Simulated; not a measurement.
Program: an electronic-structure code. Geometries: PBE0-D4/def2-TZVP. ΔE: electronic, gas phase. CBS: MP2 limit from def2 TZ/QZ plus the TZ coupled-cluster correction, frozen cores. This one scheme is used for every species. Functionals use def2-TZVPP. B3LYP here is the variant with VWN-RPA as its local correlation; programs differ in this. Elements past krypton have def2 core potentials. For Hf, Se outer-core shells are correlated without core-valence functions, which leaves a few kJ/mol of doubt a bond. Scalar relativity is left out up to krypton. Each species was taken in one conformer, which may not be the lowest.

Consider the ligand exchange at the Hf–C bond: `C#[C][Hf]([OH])([F])[F]` + `C[SeH]` → `C[Se][Hf]([OH])([F])[F]` + `C#C`.

```tsv
level	ΔE (kJ/mol)	difference from CCSD(T)/CBS
PBE-D4	-60.0	1.9
r2SCAN-D4	-60.2	1.7
PBE0-D4	-61.4	0.5
B3LYP-D4	-58.1	3.8
ωB97X-V	-56.5	5.4
ωB97M-V	-57.5	4.4
B2PLYP	-56.4	5.5
PBE	-57.1	4.8
r2SCAN	-59.4	2.5
PBE0	-58.7	3.2
B3LYP	-53.5	8.4
HF/def2-TZVPP	-49.9	12.0
MP2/def2-TZVPP	-61.1	0.8
SCS-MP2/def2-TZVPP	-55.1	6.8
CCSD/def2-TZVPP	-54.5	7.4
CCSD(T)/def2-TZVPP	-56.0	5.9
HF/def2-QZVPP	-49.6	12.3
MP2/def2-QZVPP	-64.4	-2.5
SCS-MP2/def2-QZVPP	-58.0	3.9
HF/CBS(def2)	-49.6	12.3
MP2/CBS(def2)	-67.0	-5.1
CCSD/CBS(def2)	-60.5	1.4
CCSD(T)/CBS	-61.9	0
```

Largest T1 diagnostic among the species: 0.016.

In def2-TZVPP, CCSD(T) changes the Hartree–Fock value by −6.1 kJ/mol (the triples alone add −1.5 kJ/mol) and MP2 changes it by −11.2 kJ/mol. The D4 term adds −4.6 kJ/mol with B3LYP and −2.7 kJ/mol with PBE0; it sums over pairs of atoms, weighted by their polarisabilities, and B3LYP, whose exchange is more repulsive, gets the larger term.

CCSD(T)/CBS has its own doubt, a few kJ/mol and more with outer-core shells, so smaller differences from it don't rank the levels.

Wall times of runs on species here (4 to 10 atoms): PBE0-D4/def2-TZVPP single point (4 runs), 0.4 to 2.8 s each on 2 to 4 threads, plus one NVIDIA H100 GPU for one of the runs; PBE0-D4/def2-TZVP vibrational analysis (3 runs), 6 s to 1.8 min each on 2 to 4 threads. They ran on AMD EPYC 7R13 or Arm Neoverse V2 (where recorded). Some hosts and some GPUs were shared, and the program was a development build.
